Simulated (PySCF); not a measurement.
Does the structure fit the spectrum?

A compound C$_{6}$H$_{7}$F gives the data below (simulated from a calculation) and was assigned the structure `C#C/C(F)=C\CC`.

¹³C{¹H} NMR (computed): δ 157.3 (C), 156.2 (C), 114.0 (CH2), 74.3 (CH), 37.4 (CH), 26.9 (CH3).

¹H NMR (600 MHz, computed): δ 5.30 (br s, 1H), 5.09 (br s, 1H), 4.90 (m, 1H), 2.68 (m, 1H), 2.05 (s, 3H).

Level of theory: NMR shieldings at PBE0/pcSseg-1/GIAO, geometry from GFN2-xTB, in PySCF (fast rotation and ring inversion assumed for equivalent nuclei, gas phase, one computed conformer, relativity neglected).

Scale: ¹H, ¹³C vs TMS (reference shieldings calculated alike).

**Question.** Compare with the shifts computed for the proposed structure, pairing carbons in order of shift.

**Answer.** Mapped SMILES: `[CH:1]#[C:2]/[C:3]([F:4])=[CH:5]\[CH2:6][CH3:7]` (H(Xn): hydrogen on atom n).

```csv
atom,computed for proposal,given list,difference
C3,150.7,157.3,-6.6
C5,131.6,156.2,-24.6
C1,94.7,114.0,-19.3
C2,78.5,74.3,+4.2
C6,26.1,37.4,-11.3
C7,16.7,26.9,-10.2
```

The rms difference is 14.5 ppm and the largest -24.6 ppm at C5 (alkene CH). The carbon types in order of shift don't match either: C, CH, CH, C, CH2, CH3 for the proposal against C, C, CH2, CH, CH, CH3 in the data. The proposal doesn't fit.

**Question.** Which isomer fits?

**Answer.** `C1(F)=C[C@H]1C(=C)C`.

1. Carbon types of the structure: 2 × C, 2 × CH, 1 × CH2, 1 × CH3, which accounts for all hydrogens.
2. δC 157.3, 156.2: fully substituted alkene carbon; an sp2 carbon of a C=C bond.
3. δC 114.0: terminal =CH2 carbon; an sp2 carbon of a C=C bond.
4. δC 74.3: alkene CH.
5. δC 26.9: allylic methyl carbon; aliphatic region, no heteroatom directly attached.

This is the structure that produced the data.

Splittings by ¹⁹F in the carbon and heteronuclear signals aren't shown, as no couplings were computed. Shifts are as computed. Against solution values, carbons near 30 ppm lie about +3 ppm off and those near 130 ppm about +5 ppm. Of 1309 compounds with measured shifts, 239 miss one by over three times the rms of a fit or turn the order of signals round; such compounds aren't used in these exercises. No couplings were computed; multiplicities are counted from neighbouring protons, with m where these are inequivalent, close in shift, in a saturated or five-membered ring or joined by F or P, and br s for small geminal =CH2 splittings.

Timing: of two timed runs behind this (PBE0/pcSseg-1 NMR shielding; inputs of 14 atoms), the shorter took 29 s of wall time and the longer 34 s, on one thread of Arm Neoverse N1. The hosts were shared with other jobs, which can slow a run.
